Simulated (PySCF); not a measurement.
Someone meant to run WB97X/6-31G, TDA (PySCF) on H3AlO3, singlet, at a GFN2-xTB geometry (such geometries of metal compounds can be far from the true shape).

PySCF was given this input:
```python
from pyscf import gto, scf, dft, tdscf

mol = gto.Mole()
mol.atom = '''
    Al   -0.000000   -0.000000   -0.000000
    O    -1.090358   -1.248065    0.081900
    H    -1.937690   -1.432601   -0.298534
    O    -0.328266    1.328187   -0.938837
    H     0.116037    2.139109   -1.143178
    O     1.418624   -0.080122    0.856937
    H     1.821653   -0.706508    1.441712
'''
mol.basis = '6-31g'
mol.charge = 0
mol.spin = 0
mol.verbose = 3
mol.build()

mf = dft.RKS(mol)
mf.xc = 'wb97x'
mf.kernel()
td = mf.TDA()
td.nstates = 5
td.max_cycle = 1
td.kernel()
td.analyze()
```

Output, abridged:

```
converged SCF energy = -469.883870287751
TD-SCF states [0, 1, 2, 3, 4] not converged.
Excitation energies (eV)
[7.6453239  7.64535793 7.90506021 8.52777515 8.52782119]

** Singlet excitation energies and oscillator strengths **
Excited State   1:      7.64532 eV    162.17 nm  f=0.0000
Excited State   2:      7.64536 eV    162.17 nm  f=0.0000
Excited State   3:      7.90506 eV    156.84 nm  f=0.0000
Excited State   4:      8.52778 eV    145.39 nm  f=0.1417
Excited State   5:      8.52782 eV    145.39 nm  f=0.1417
```

**Question.** Diagnose this run.

**Answer.** td.max_cycle is too small. The run doesn't converge: `TD-SCF states [0, 1, 2, 3, 4] not converged.`. Mend: leave the default.
```diff
 td.nstates = 5
-td.max_cycle = 1
 td.kernel()
```
In the mended run all five states converge: the lowest lies at 7.342 eV (unconverged: 7.645 eV) and the bright pair at 8.034 eV (unconverged: 8.528 eV). The ground-state SCF energy, -469.88387 Eh, is converged and the same in both runs.
